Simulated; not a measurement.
A made-up structure of CH4BFSi, singlet:

F1  (-1.116, 1.847, 0.860)
B2  (0.057, -1.222, 0.689)
C3  (0.333, -0.085, -0.559)
Si4  (-0.204, 1.334, -0.492)
H5  (0.002, 2.307, -1.506)
H6  (0.911, -0.396, -1.425)
H7  (-0.543, -0.980, 1.640)
H8  (0.451, -2.302, 0.664)
(Å)

It is relaxed with PBE-D4/def2-SVP and then PBE0-D4/def2-TZVP. Atoms count as bonded within 1.22 times the sum of their covalent radii (H–H: 0.88 Å). The end point is not checked to be a true minimum.

Does its bonding change? (A judgement: the text doesn't fix the answer.)

By the calculation: No: no bond forms or breaks.

Where it ends: The first stage lowers the energy by 1.65 eV in 7 steps. It ends as CH₄BFSi ([BH2][CH][SiH][F]):
F1  (-1.086, 1.896, 0.773)
B2  (0.081, -1.202, 0.633)
C3  (0.366, -0.260, -0.507)
Si4  (-0.235, 1.332, -0.432)
H5  (-0.098, 2.436, -1.403)
H6  (0.941, -0.536, -1.388)
H7  (-0.561, -0.834, 1.578)
H8  (0.486, -2.330, 0.619)
(Å)

Labels in which every atom is bracketed show which atoms are joined, not bond orders.

For scale, one of the runs: PBE0-D4/def2-TZVP relaxation, 154 basis functions, launched by `dft run in.yaml --threads 2 --pin off --events-out ev --progress --plain --max-ram 4352MiB`. The run took about 21 s on 2 CPU threads of an Arm Neoverse V2 (shared host).
